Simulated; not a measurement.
Computed with an electronic-structure code on PBE0-D4/def2-TZVP structures; ΔE is electronic, products minus reactants. CBS: MP2 limit from def2 TZ/QZ plus the TZ coupled-cluster correction, frozen cores. This one scheme is used for every species. One conformer a species, not always the lowest.

`BN=CO` + `CN[SiH2]N` → `BN(C)[SiH2]N` + `N=CO`  (ligand exchange at a B–N bond)

```
       species  HF/def2-QZVPP energy (Eh)
       `BN=CO`                 -194.28920
   `CN[SiH2]N`                 -440.50208
`BN(C)[SiH2]N`                 -465.80586
        `N=CO`                 -168.99821
```

Work out ΔE.

ΔE = (-465.80586) + (-168.99821) − (-194.28920) − (-440.50208) = -0.01279 Eh = -8.0 kcal/mol. CCSD(T)/CBS gives -9.5 kcal/mol.

Largest T1 diagnostic among the species: 0.015.

The D4 term adds −1.4 kcal/mol with B3LYP and −0.8 kcal/mol with PBE0; it sums over pairs of atoms, weighted by their polarisabilities, and B3LYP, whose exchange is more repulsive, gets the larger term. From PBE to PBE0 (25 % exact exchange), in def2-TZVPP and without D4, ΔE moves by −1.1 kcal/mol.

B3LYP here is the variant with VWN-RPA as its local correlation; programs differ in this.

Wall-clock times of runs on species here (6 to 14 atoms): PBE0-D4/def2-TZVPP single point (4 runs), 0.85 to 3.5 s each on 2 to 4 threads; CCSD(T)/def2-QZVPP single point, 9.2 min on 2 threads. They ran on various AMD EPYC and Arm Neoverse processors. The hosts were shared with other jobs. The program was a development build.
